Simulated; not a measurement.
A barrier at the coupled-cluster level

Start structure (SiAsH7O, closed shell), relaxed at PBE0-D4/def2-TZVP:

| atom | x (Å) | y (Å) | z (Å) |
| --- | --- | --- | --- |
| Si1 | -0.6876 | 1.4053 | -0.7126 |
| O2 | -1.2511 | 1.0888 | 0.8041 |
| H3 | -1.4347 | 0.5058 | -1.6198 |
| H4 | -0.9174 | 2.8257 | -1.0952 |
| H5 | 0.7727 | 1.1319 | -0.8214 |
| H6 | 0.0302 | -1.5020 | 0.7820 |
| As7 | 1.0270 | -2.1747 | -0.1492 |
| H8 | -0.8897 | 1.5980 | 1.5302 |
| H9 | 2.2063 | -1.4876 | 0.5237 |
| H10 | 1.1442 | -3.3913 | 0.7582 |

The step: SiH₄O ([OH][SiH3]) + AsH₃ → SiAsH₅ ([SiH3][AsH2]) + H₂O; bonds formed: Si1–As7, O2–H6; bonds broken: Si1–O2, H6–As7. Computed with an electronic-structure code (basis: def2-TZVPP and def2-QZVPP); correlated methods freeze the cores. Filled d shells of the heavier atoms are correlated. The def2 sets are not built for correlating such inner shells, so the correlated values are less sure here. Extrapolation: Hartree–Fock as exp(−7.88 √X), correlation as X^−2.97. Energies below are by CCSD(T) at an estimated basis limit (MP2 extrapolated from triple and quadruple zeta, plus CCSD(T) − MP2 in triple zeta).

Question: What are the electronic barrier and the energy of the step, from the start structure to the end structure? (An estimate is asked for; the value comes from the calculation.)

Answer: By the calculation: Barrier 196.1 kJ/mol; step energy 48.7 kJ/mol (uphill); reverse barrier, their difference, 147.4 kJ/mol. Barrier and step energy count from the start structure, the reverse barrier from the end structure.

The saddle point: One imaginary mode of 484i cm⁻¹.
```csv
pair,start (Å),saddle (Å),end (Å)
Si1–As7,4.01,2.83,2.36
O2–H6,2.89,1.06,0.96
Si1–O2,1.65,1.82,3.16
H6–As7,1.52,2.10,3.96
```

Zero-point energy (harmonic, PBE0-D4): ZPE is 160.8 kJ/mol at the start and 161.8 kJ/mol at the saddle, so the barrier goes from 196.1 to 197.1 kJ/mol.

No T1 diagnostic of these runs exceeds 0.013.

Labels in which every atom is bracketed show which atoms are joined, not bond orders.

For scale, one of the runs: CCSD(T)/def2-TZVPP, 219 basis functions, launched by `dft run in.yaml --threads 4 --pin off --events-out ev --progress --plain --max-ram 9574MiB`. The run took 89 s on 4 CPU threads of an Arm Neoverse V2 (shared host), with 3.2 GiB of host memory at its peak.
